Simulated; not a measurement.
`F[SiH]1CB1[SiH3]` and `[SiH3]B1C[SiH]1[SiH3]` differ in one atom or group.

PBE0-D4/def2-TZVP geometries, multiplicity 1.

| property | `F[SiH]1CB1[SiH3]` |
| --- | --- |
| LUMO energy (PBE/def2-TZVPP) / eV | -2.50 |
| HOMO–LUMO gap (PBE/def2-TZVPP) / eV | 3.67 |
| LUMO energy (B3LYP/def2-TZVPP) / eV | -1.75 |
| HOMO–LUMO gap (ωB97M-V/def2-TZVPP) / eV | 9.65 |
| size of the dipole moment (B3LYP/def2-TZVPP) / D | 1.90 |
| size of the dipole moment (PBE/def2-TZVPP) / D | 1.89 |

What does the change do to each property? (An estimate is asked.)

The program gave:
| property | `[SiH3]B1C[SiH]1[SiH3]` | shift |
| --- | --- | --- |
| LUMO energy (PBE/def2-TZVPP) / eV | -2.88 | -0.38 |
| HOMO–LUMO gap (PBE/def2-TZVPP) / eV | 2.89 | -0.78 |
| LUMO energy (B3LYP/def2-TZVPP) / eV | -2.14 | -0.39 |
| HOMO–LUMO gap (ωB97M-V/def2-TZVPP) / eV | 8.64 | -1.01 |
| size of the dipole moment (B3LYP/def2-TZVPP) / D | 1.46 | -0.44 |
| size of the dipole moment (PBE/def2-TZVPP) / D | 1.44 | -0.45 |

With PBE0 the HOMO rises by 0.48 eV and the LUMO falls by 0.41 eV, so the gap narrows by about 0.89 eV. PBE moves the HOMO by 0.40 eV and ωB97M-V by 0.55 eV. Dipoles are sizes alone; their direction can turn.

B3LYP here is the variant with VWN-RPA as its local correlation; programs differ in this.

Positive LUMOs are unbound, so they and the gaps depend on the basis.

Wall-clock times of runs on species here (11 to 14 atoms): PBE0-D4/def2-TZVPP single point (2 runs), 3.3 to 4.1 s each; wB97M-V/def2-TZVPP single point (2 runs), 13 to 16 s each; PBE0-D4/def2-TZVP relaxation (2 runs), 44 to 47 s each. They ran on 4 threads of Arm Neoverse V1 or Arm Neoverse V2. The hosts were shared, so the times are rough. The program was a development build.
